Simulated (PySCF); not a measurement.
**BeAt at UHF-SCS-MP2**

Computed with UHF-SCS-MP2; basis Be cc-pVDZ, At cc-pVDZ-PP with ECP60; scalar-relativistic core potentials; PySCF 2.14.

```
state                          : ²Σ⁺ (doublet), unpaired electrons σ ↑
bond length                    : 2.289 Å
harmonic wavenumber            : 581 cm⁻¹
force constant                 : 1.72 mdyn/Å
rotational constant Be         : 0.3722 cm⁻¹
anharmonicity ωexe             : 2.71 cm⁻¹
vibration–rotation constant αe : 0.00263 cm⁻¹
well depth De to Be + At       : 2.18 eV
dissociation energy D0         : 2.14 eV
```

Correlated steps freeze 4 core orbitals. Correlated levels converge slowly with the basis: in double zeta they bind strong bonds too weakly, by up to about 1 eV, and carry superposition errors of some tenths. These are scalar-relativistic numbers at best; spin–orbit coupling would shift them, the dissociation energy most. The state was picked by a PBE0 search and need not be the measured ground state.
